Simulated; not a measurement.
Results of a calculation; reference values are marked as such.
Ra LVII, configuration [Ar] 3d10 4s2 4p2.

Level of theory: Dirac Kohn-Sham, LB94 model potential, spin-unpolarised, spherical densities, finite nucleus; open shells fill j = l - 1/2 first; Fermi nuclear charge, rms radius 5.7211 fm (a radial shooting solver on a logarithmic mesh with Libxc functionals).

Energy parts (hartree):
| part | energy |
|---|---|
| kinetic | 27493.0863 |
| electron-nucleus | -53627.7729 |
| Hartree | 3906.6585 |
(The LB94 potential has no energy functional, so no total or exchange-correlation energy is given.)

Orbitals (lengths in bohr, moments of r in powers of bohr; r(max) is where P^2 peaks; r(90%) holds 90 % of the orbital's charge):
| orbital | occ. | eigenvalue (hartree) | <r^4> | r(90%) | r(max) | <r> |
|---|---|---|---|---|---|---|
| 1s1/2 | 2 | -3949.541 | 2.463e-07 | 0.0268 | 0.008778 | 0.01455 |
| 2s1/2 | 2 | -821.8794 | 0.00003382 | 0.0950 | 0.05180 | 0.06026 |
| 2p1/2 | 2 | -797.2789 | 0.00001949 | 0.0825 | 0.03731 | 0.04900 |
| 2p3/2 | 4 | -683.0264 | 0.00003436 | 0.0952 | 0.04575 | 0.05865 |
| 3s1/2 | 2 | -287.2266 | 0.001130 | 0.227 | 0.1449 | 0.1546 |
| 3p1/2 | 2 | -276.1398 | 0.0009552 | 0.219 | 0.1342 | 0.1452 |
| 3p3/2 | 4 | -249.1855 | 0.001410 | 0.241 | 0.1506 | 0.1616 |
| 3d3/2 | 4 | -231.5441 | 0.0008796 | 0.215 | 0.1157 | 0.1392 |
| 3d5/2 | 6 | -225.8506 | 0.0009846 | 0.221 | 0.1201 | 0.1441 |
| 4s1/2 | 2 | -140.9402 | 0.01557 | 0.434 | 0.3046 | 0.3064 |
| 4p1/2 | 2 | -136.1089 | 0.01495 | 0.431 | 0.2983 | 0.3008 |
| 4p3/2 | 0 | -126.7706 | 0.01988 | 0.462 | 0.3236 | 0.3241 |
| 4d3/2 | 0 | -119.3808 | 0.01744 | 0.450 | 0.3045 | 0.3090 |
| 4d5/2 | 0 | -117.3841 | 0.01879 | 0.458 | 0.3113 | 0.3154 |
| 5s1/2 | 0 | -84.01785 | 0.1149 | 0.710 | 0.5329 | 0.5113 |

The highest occupied level is 4p1/2 at -3703.7 eV. For comparison, the ionisation energy in NIST's Atomic Spectra Database is 3682 eV (theoretical). In exact Kohn-Sham theory the highest level is minus the ionisation energy, but local and semilocal functionals leave it too shallow, through self-interaction and a potential that decays too fast; potentials with the right tail come closer. The electron density at the nucleus is 4.448e+06 e/bohr^3. Summed over all electrons, <r^2> = 0.9101 bohr^2, which gives a Langevin (diamagnetic) susceptibility term of -0.721 x 10^-6 cm^3/mol.

Beside tabulated values, note that spin-unpolarised runs miss the spin-polarisation part of the exchange energy of open shells.

Time and hardware: the run behind this took 0.11 s (wall time) on one thread (processor not recorded).
